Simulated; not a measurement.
W(CH)F3 (CHF3W). The state is a singlet with charge 0. Geometry r2SCAN-D4/def2-SVP, basis def2-TZVP.

| run | HOMO (eV) | LUMO (eV) |
| --- | --- | --- |
| A | -6.81 | -2.79 |
| B | -6.53 | -2.91 |
| C | -8.06 | -1.93 |
| D | -7.31 | -2.45 |
| E | -7.63 | -2.28 |
| F | -6.39 | -2.83 |

In the def2 sets W takes a core potential; there is no spin–orbit coupling. B3LYP takes the VWN-RPA correlation.

Question: The runs used B3LYP, BLYP, PBE, r2SCAN, r2SCAN0, r2SCANh. Estimate which is which.

Answer: A r2SCAN (0 % exact exchange); B PBE (0 % exact exchange); C r2SCAN0 (25 % exact exchange); D r2SCANh (10 % exact exchange); E B3LYP (20 % exact exchange); F BLYP (0 % exact exchange). Exact exchange lowers occupied and raises empty levels; among semilocal functionals meta-GGAs tend to open the gap a little, and such runs are hard to tell apart. The gap grows from 3.56 eV (BLYP) to 6.13 eV (r2SCAN0). The restricted singlet is unstable towards broken spin symmetry in Hartree–Fock (as tested in another run); at r2SCAN-D4/def2-TZVP, r2SCAN0-D4/def2-TZVP, r2SCANh-D4/def2-TZVP, B3LYP-D4/def2-TZVP and others this wasn't settled.

Time and hardware: 6 timed runs behind this (inputs of 6 atoms) needed 0.7 to 1.4 s of wall time each (median 1.1 s), on 4 threads of Intel Xeon Platinum 8581C. Among them: B3LYP-D4/def2-TZVP single point, 0.9 s; r2SCANh-D4/def2-TZVP single point, 1.4 s. This isn't a like-for-like benchmark. The hosts were shared with other jobs. The program was a development build.
